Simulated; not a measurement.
Gas-phase electronic energies from the program, PBE0-D4/def2-TZVP geometries. CCSD(T)/CBS is the MP2 limit (def2-TZVPP, def2-QZVPP) plus CCSD(T) − MP2 in def2-TZVPP, frozen cores. This one scheme is used for every species. DFT in def2-TZVPP. For Ga outer-core shells are correlated without core-valence functions, which leaves a few kJ/mol of doubt a bond. Scalar relativity is left out up to krypton.

`N#[C][Ga]([F])[F]` + `C1CC1` → `N#CC1CC1` + `[F][GaH][F]`  (formal exchange of groups at a C–Ga bond)

`N#[C][Ga]([F])[F]`:

```xyz
5

N    -0.644   -1.085    2.071
C    -0.339   -0.570    1.088
Ga    0.167    0.282   -0.538
F     1.114   -0.531   -1.729
F    -0.299    1.904   -0.892
```

`C1CC1`:

Z-matrix (Å, degrees):
```
C
C 1 1.497
C 1 1.497 2 60.0
H 1 1.083 2 118.0 3 107.9
H 1 1.083 2 118.0 3 -107.9
H 2 1.083 1 118.0 3 -107.9
H 2 1.083 1 118.0 3 107.9
H 3 1.083 1 118.0 2 107.9
H 3 1.083 1 118.0 2 -107.9
```

`N#CC1CC1`:

Cartesian coordinates in Å:
```
N 0.601 0.460 -2.692
C 0.202 0.068 -1.686
C -0.287 -0.411 -0.429
C 0.611 -0.342 0.780
C -0.552 0.579 0.678
H -0.954 -1.261 -0.508
H 0.557 -1.174 1.469
H 1.601 0.069 0.632
H -0.360 1.621 0.460
H -1.420 0.391 1.295
```

`[F][GaH][F]`:

```xyz
4

F     0.745   -1.431    0.485
Ga    0.053    0.073   -0.050
F    -1.636    0.193    0.356
H     0.838    1.165   -0.791
```

```tsv
level	ΔE (kJ/mol)
CAM-B3LYP-D4	7.4
r2SCAN0	8.0
CAM-B3LYP	8.3
LC-ωPBE	10.4
CCSD(T)/def2-SVP	18.9
HF/def2-TZVPP	20.3
CCSD/def2-TZVPP	23.6
CCSD(T)/def2-TZVPP	23.1
```

What does CCSD(T)/CBS give? (Estimate.)

The program gave: +16.5 kJ/mol. The listed levels differ from it by -9.1, -8.5, -8.2, -6.1, 2.4, 3.8, 7.1, 6.6 kJ/mol.

What do rigid-rotor, harmonic-oscillator terms from PBE0-D4/def2-TZVP frequencies (298.15 K, 1 bar) make of the CCSD(T)/CBS value? (An estimate is asked.)

The program gave: ΔZPE = -5.2 kJ/mol, ΔH = +9.5 kJ/mol, ΔS = 4 J/(mol·K), ΔG = +8.3 kJ/mol.

Largest T1 diagnostic among the species: 0.015.

From PBE to PBE0 (25 % exact exchange), in def2-TZVPP and without D4, ΔE moves by +3.1 kJ/mol. Leaving LDA and LC-ωPBE aside and taking each functional with its dispersion term where it has one, the values, not all of them listed here, spread over 13.2 kJ/mol, from PBE-D4 to B2PLYP. LDA lies −15.0 kJ/mol from PBE without D4.

CCSD(T)/CBS has its own doubt, a few kJ/mol and more with outer-core shells, so smaller differences from it don't rank the levels.

Wall-clock times of runs on species here (4 to 10 atoms): LC-wPBE/def2-TZVPP single point (3 runs), 0.65 to 2.9 s each on 2 to 4 threads; PBE0-D4/def2-TZVPP single point (4 runs), 0.65 to 2.4 s each on 2 to 4 threads; MP2/def2-QZVPP single point, 16 s on 2 threads; PBE0-D4/def2-TZVP vibrational analysis (4 runs), 9 to 76 s each on 2 to 4 threads, plus one NVIDIA H100 GPU for one of the runs. They ran on AMD EPYC 7R13 or Arm Neoverse V2 (where recorded). Some hosts and some GPUs were shared, so the times are rough. The program was a development build.
